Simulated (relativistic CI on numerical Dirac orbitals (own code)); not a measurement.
Computed by Dirac-Coulomb-Breit CI, separate exchange-only KLI orbitals for each configuration, model QED (radiative potential, 1s self-energy scaled to tabulated hydrogen-like ionisation energies), unscaled Slater integrals (own radial code, finite nucleus).

The strongest absorption lines from the ground level of an ion, among the configurations computed and to levels below about 402 eV (vacuum wavelength in nm, gf): 3.4622 (4.2), 3.5990 (5.6), 5.1145 (5.1), 5.1839 (8.4), 5.4751 (4.2), 6.1829 (1.8), 6.3040 (2.3), 6.4389 (1.8).

Question: Which ion is it?
A. Bh XL
B. Bh XXXVI
C. Bh XXXVIII
D. Rf XXXV

Answer: C. Bh XXXVIII has 70 electrons and the ground level 5s²5p⁶5d² ³F2; the strongest line goes to 5s²5p⁶5d5f ³G°3. The pattern of lines fixes the number of electrons, and along that sequence the line energies rise steadily with the charge (about as its square where n changes within one kind of shell, about linearly where n is kept but much faster in heavy ions where fine structure, which grows about as Z⁴, sets the gap, and irregularly where shells cross), which fixes Z. Configurations outside the model, such as inner-shell arrays, can give stronger lines. At this charge energies of transitions that change n are usually good to better than 1 %, and those within a shell (Δn = 0) to a few per cent. Terms inside the open d or f shell come out 10 to 20 % too wide with unscaled integrals.

LS names give the leading component of a level, which can be under half, so a name can repeat, a term be missing and a line seem to break the LS rules.

Run time: the run behind this took 3 s of wall time on one thread of Arm Neoverse N1. The host was shared with other jobs, which can slow a run.
